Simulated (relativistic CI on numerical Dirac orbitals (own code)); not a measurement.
## Energy levels of Md³⁷⁺

These numbers are calculated, not measured: Dirac-Coulomb-Breit CI, KLI orbitals optimised for each configuration, model QED, unscaled Slater integrals (own radial code, finite nucleus).

Configurations in the expansion (outside the closed core [Kr] 4d10): 4f¹⁴5s²5p², 4f¹⁴5s5p³, 4f¹⁴5s²5p5d, 4f¹⁴5p⁴, 4f¹⁴5s²5d², 4f¹⁴5s5p²5d, 4f¹⁴5s²5p5f, 4f¹⁴5s²5p5g, 4f¹⁴5s5p²5f, 4f¹⁴5p²5d², 4f¹⁴5s²5f², 4f¹²5s²5p⁴, 4f¹⁴5p³5d, 4f¹³5s²5p³, 4f¹⁴5s5p5d², 4f¹⁴5s²5d5f, 4f¹⁴5s5p²5g, 4f¹⁴5s²5p6s, 4f¹³5s5p⁴, 4f¹⁴5s²5d6s, 4f¹⁴5s²5g², 4f¹⁴5p²5f², 4f¹⁴5s²5p6p, 4f¹⁴5s²5d5g, 4f¹⁴5p³5f, 4f¹⁴5s5p5d5f, 4f¹³5s5p³5d, 4f¹⁴5p³6s, 4f¹³5s²5p5d², 4f¹⁴5s5p5d6s, 4f¹³5s²5p²5d, 4f¹⁴5s²5f6s, 4f¹⁴5s5p²6s, 4f¹⁴5s²5p6d, 4f¹⁴5p²5g², 4f¹⁴5s²6s². Levels of other configurations are missing.

The lowest level is 4f¹⁴5s²5p² ³P0, with 68 % of that term; Hund's rules for 4f¹⁴5s²5p² give ³P with J = 0, in agreement.

| No. | Configuration | Term | J | E (Ry) | % | Landé g | jj configuration (%) |
| --- | --- | --- | --- | --- | --- | --- | --- |
| 1 | 4f¹⁴5s²5p² | ³P | 0 | 0.0000 | 68 |  | 5p1/2^2 (100) |
| 2 | 4f¹⁴5s²5p² | ³P | 1 | 9.4699 | 100 | 1.498 | 5p1/2 5p3/2 (100) |
| 3 | 4f¹⁴5s²5p² | ¹D | 2 | 9.7008 | 65 | 1.171 | 5p1/2 5p3/2 (99) |
| 4 | 4f¹⁴5s5p³ | ³P° | 2 | 15.8203 | 47 | 1.534 | 5s 5p3/2 (98) |
| 5 | 4f¹⁴5s5p³ | ³D° | 1 | 16.6486 | 32 | 1.104 | 5s 5p3/2 (96) |
| 6 | 4f¹⁴5s²5p5d | ³F° | 2 | 19.2989 | 75 | 0.760 | 5p1/2 5d3/2 (99) |
| 7 | 4f¹⁴5s²5p² | ³P | 2 | 19.3546 | 64 | 1.322 | 5p3/2^2 (99) |
| 8 | 4f¹⁴5s²5p² | ¹S | 0 | 19.8645 | 68 |  | 5p3/2^2 (99) |
| 9 | 4f¹⁴5s²5p5d | ³D° | 1 | 20.2737 | 50 | 0.846 | 5p1/2 5d3/2 (96) |
| 10 | 4f¹⁴5s²5p5d | ³P° | 2 | 21.5549 | 46 | 1.297 | 5p1/2 5d5/2 (97) |
| 11 | 4f¹⁴5s²5p5d | ³F° | 3 | 21.5869 | 51 | 1.115 | 5p1/2 5d5/2 (98) |
| 12 | 4f¹⁴5s5p³ | ³D° | 2 | 25.0484 | 50 | 1.546 | 5s 5p1/2 5p3/2^2 (97) |
| 13 | 4f¹⁴5s5p³ | ³D° | 3 | 25.5657 | 97 | 1.323 | 5s 5p1/2 5p3/2^2 (97) |
| 14 | 4f¹⁴5s5p²5d | ³D | 1 | 25.7040 | 44 | 0.452 | 5s 5p1/2^2 5d3/2 (99) |
| 15 | 4f¹⁴5s5p³ | ³P° | 0 | 25.8615 | 97 |  | 5s 5p1/2 5p3/2^2 (97) |
| 16 | 4f¹⁴5s5p²5d | ³D | 2 | 25.9052 | 30 | 1.138 | 5s 5p1/2^2 5d3/2 (97) |
| 17 | 4f¹⁴5s5p³ | ³P° | 1 | 26.3166 | 42 | 1.301 | 5s 5p1/2 5p3/2^2 (96) |
| 18 | 4f¹⁴5s5p³ | ¹D° | 2 | 26.3970 | 72 | 1.091 | 5s 5p1/2 5p3/2^2 (94) |
| 19 | 4f¹⁴5s5p³ | ³S° | 1 | 26.4648 | 35 | 1.353 | 5s 5p1/2 5p3/2^2 (98) |
| 20 | 4f¹⁴5s5p²5d | ³D | 3 | 27.8346 | 35 | 1.350 | 5s 5p1/2^2 5d5/2 (98) |
| 21 | 4f¹⁴5s5p²5d | ³F | 2 | 28.2345 | 28 | 1.033 | 5s 5p1/2^2 5d5/2 (96) |
| 22 | 4f¹⁴5s²5p5d | ³D° | 2 | 29.6062 | 49 | 1.048 | 5p3/2 5d3/2 (93) |
| 23 | 4f¹⁴5s²5p5d | ³P° | 0 | 29.7136 | 96 |  | 5p3/2 5d3/2 (96) |
| 24 | 4f¹⁴5s²5p5d | ³P° | 1 | 29.7230 | 56 | 1.114 | 5p3/2 5d3/2 (96) |
| 25 | 4f¹⁴5s²5p5d | ³F° | 3 | 29.7294 | 47 | 1.097 | 5p3/2 5d3/2 (95) |
| 26 | 4f¹⁴5s²5p5d | ³F° | 4 | 30.8004 | 99 | 1.247 | 5p3/2 5d5/2 (99) |
| 27 | 4f¹⁴5s²5p5d | ³P° | 2 | 31.0973 | 44 | 1.248 | 5p3/2 5d5/2 (96) |
| 28 | 4f¹⁴5s²5p5d | ³D° | 3 | 31.8424 | 59 | 1.201 | 5p3/2 5d5/2 (95) |
| 29 | 4f¹⁴5s²5p5d | ¹P° | 1 | 31.9793 | 63 | 1.068 | 5p3/2 5d5/2 (97) |
| 30 | 4f¹⁴5p⁴ | ³P | 2 | 32.7202 | 60 | 1.308 | 5p3/2^2 (89) |
| 31 | 4f¹⁴5p⁴ | ¹S | 0 | 33.1511 | 58 |  | 5p3/2^2 (90) |
| 32 | 4f¹³5s²5p³ | ³G | 5 | 33.2304 | 52 | 1.200 | 4f7/2^7 5p3/2 (100) |
| 33 | 4f¹³5s²5p³ | ³D | 2 | 33.2792 | 31 | 1.048 | 4f7/2^7 5p3/2 (98) |
| 34 | 4f¹⁴5s²5p5f | ³G | 3 | 33.3273 | 65 | 0.835 | 5p1/2 5f5/2 (89) |
| 35 | 4f¹³5s²5p³ | ³F | 3 | 33.3750 | 34 | 1.123 | 4f7/2^7 5p3/2 (95) |
| 36 | 4f¹³5s²5p³ | ³F | 4 | 33.4941 | 50 | 1.180 | 4f7/2^7 5p3/2 (99) |
| 37 | 4f¹⁴5s²5p5f | ³F | 2 | 33.6780 | 44 | 0.882 | 5p1/2 5f5/2 (92) |
| 38 | 4f¹⁴5s²5p5f | ³G | 4 | 34.0339 | 40 | 1.086 | 5p1/2 5f7/2 (91) |
| 39 | 4f¹⁴5s²5p5f | ³D | 3 | 34.0434 | 49 | 1.202 | 5p1/2 5f7/2 (92) |
| 40 | 4f¹⁴5s5p²5d | ⁵D | 0 | 34.6187 | 83 |  | 5s 5p1/2 5p3/2 5d3/2 (97) |
| 41 | 4f¹³5s²5p³ | ³D | 1 | 34.6266 | 40 | 0.716 | 4f5/2^5 4f7/2^8 5p3/2 (66) |
| 42 | 4f¹⁴5s5p²5d | ⁵D | 1 | 34.6666 | 34 | 0.906 | 5s 5p1/2 5p3/2 5d3/2 (66) |
| 43 | 4f¹⁴5s5p²5d | ⁵F | 2 | 34.6771 | 42 | 1.090 | 5s 5p1/2 5p3/2 5d3/2 (93) |
| 44 | 4f¹³5s²5p³ | ³G | 4 | 34.7971 | 26 | 1.041 | 4f5/2^5 4f7/2^8 5p3/2 (96) |
| 45 | 4f¹⁴5s5p²5d | ⁵F | 3 | 34.8438 | 35 | 1.121 | 5s 5p1/2 5p3/2 5d3/2 (78) |
| 46 | 4f¹³5s²5p³ | ³F | 2 | 34.9007 | 46 | 0.867 | 4f5/2^5 4f7/2^8 5p3/2 (96) |
| 47 | 4f¹³5s²5p³ | ³F | 3 | 35.0209 | 28 | 1.017 | 4f5/2^5 4f7/2^8 5p3/2 (83) |
| 48 | 4f¹⁴5s5p²5d | ³F | 4 | 35.3697 | 27 | 1.173 | 5s 5p1/2 5p3/2 5d3/2 (85) |
| 49 | 4f¹⁴5s5p³ | ³P° | 2 | 35.6309 | 50 | 1.449 | 5s 5p3/2^3 (97) |
| 50 | 4f¹⁴5s5p²5d | ³F | 2 | 35.7178 | 65 | 0.928 | 5s 5p1/2 5p3/2 5d3/2 (91) |
| 51 | 4f¹⁴5s5p²5d | ³D | 3 | 35.8505 | 32 | 1.308 | 5s 5p1/2 5p3/2 5d3/2 (88) |
| 52 | 4f¹⁴5s5p²5d | ³P | 1 | 35.9030 | 22 | 1.452 | 5s 5p1/2 5p3/2 5d3/2 (97) |
| 53 | 4f¹⁴5s5p²5d | ³D | 2 | 35.9335 | 30 | 1.391 | 5s 5p1/2 5p3/2 5d3/2 (93) |
| 54 | 4f¹⁴5s5p²5d | ³D | 1 | 36.0518 | 38 | 1.096 | 5s 5p1/2 5p3/2 5d3/2 (95) |
| 55 | 4f¹⁴5s5p²5d | ³G | 3 | 36.1648 | 42 | 0.945 | 5s 5p1/2 5p3/2 5d3/2 (91) |
| 56 | 4f¹⁴5s5p²5d | ⁵D | 4 | 36.2692 | 47 | 1.392 | 5s 5p1/2 5p3/2 5d5/2 (99) |
| 57 | 4f¹⁴5s5p³ | ¹P° | 1 | 36.4615 | 37 | 1.191 | 5s 5p3/2^3 (98) |
| 58 | 4f¹⁴5s5p²5d | ³D | 1 | 36.6400 | 49 | 0.956 | 5s 5p1/2 5p3/2 5d3/2 (86) |
| 59 | 4f¹⁴5s5p²5d | ³G | 5 | 36.8633 | 60 | 1.275 | 5s 5p1/2 5p3/2 5d5/2 (99) |
| 60 | 4f¹⁴5s5p²5d | ³P | 2 | 36.8831 | 35 | 1.294 | 5s 5p1/2 5p3/2 5d5/2 (87) |
| 61 | 4f¹⁴5s5p²5d | ³P | 0 | 36.8880 | 77 |  | 5s 5p1/2 5p3/2 5d3/2 (88) |
| 62 | 4f¹⁴5s5p²5d | ³F | 2 | 36.9796 | 29 | 1.074 | 5s 5p1/2 5p3/2 5d3/2 (79) |
| 63 | 4f¹⁴5s5p²5d | ³F | 3 | 37.2430 | 43 | 1.247 | 5s 5p1/2 5p3/2 5d5/2 (93) |
| 64 | 4f¹⁴5s5p²5d | ³P | 1 | 37.4896 | 40 | 1.145 | 5s 5p1/2 5p3/2 5d5/2 (82) |
| 65 | 4f¹⁴5s5p²5d | ³D | 3 | 37.5058 | 58 | 1.285 | 5s 5p1/2 5p3/2 5d5/2 (94) |
| 66 | 4f¹⁴5s5p²5d | ¹G | 4 | 37.5862 | 46 | 1.141 | 5s 5p1/2 5p3/2 5d5/2 (93) |
| 67 | 4f¹⁴5s5p²5d | ¹D | 2 | 37.6152 | 36 | 1.121 | 5s 5p1/2 5p3/2 5d5/2 (89) |
| 68 | 4f¹⁴5s5p²5d | ³D | 3 | 37.9109 | 42 | 1.247 | 5s 5p1/2 5p3/2 5d5/2 (95) |
| 69 | 4f¹⁴5s5p²5d | ³D | 1 | 37.9898 | 41 | 0.893 | 5s 5p1/2 5p3/2 5d5/2 (95) |
| 70 | 4f¹⁴5s5p²5d | ³F | 4 | 38.0209 | 56 | 1.181 | 5s 5p1/2 5p3/2 5d5/2 (92) |

Energies count from the lowest computed level; ° marks odd parity. Filled j subshells are mostly left out of the jj labels.

The mean weight of the leading LS term, summed over parents, in these 70 levels is 50 %, and that of the leading jj configuration (from the same eigenvectors) 93 %, so jj coupling describes them better and the LS labels are nominal.

At this charge energies of transitions that change n are usually good to better than 1 %, and those within a shell (Δn = 0) to a few per cent.

LS names give the leading component of a level, which can be under half, so a name can repeat, a term be missing and a line seem to break the LS rules.

The run behind this needed 4.4 s (wall time) on one thread (processor not recorded).
